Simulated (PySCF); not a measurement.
H₄P, SMILES [PH4+], charge +1. Heavy atoms are numbered as in [PH4+:1]. Hydrogens are named by the atom that carries them.

Geometry: TPSSh-D3(BJ)/def2-TZVPD. The isomer is the one that the SMILES or the coordinates give; other isomers of the formula were not compared.

Method: M06-2X/def2-TZVPD run with PySCF.

Mulliken values depend strongly on the basis, most of all with diffuse functions as here. ESP charges are fitted to the potential on shells at 1.4 to 2.0 van der Waals radii. Atomic charges (e), one atom of each kind:

```
atom      meta-Löwdin  Mulliken  IAO  ESP fit
--------  -----------  --------  ---  -------
P1 (PH4)         0.59      0.01    …     0.16
H on P1          0.10      0.25    …     0.21
```

Problem. Complete the blanks. (Estimate from the structure and the level; the computed values follow.)

Solution. 
- P1 (PH4), IAO: 0.67
- H on P1, IAO: 0.08
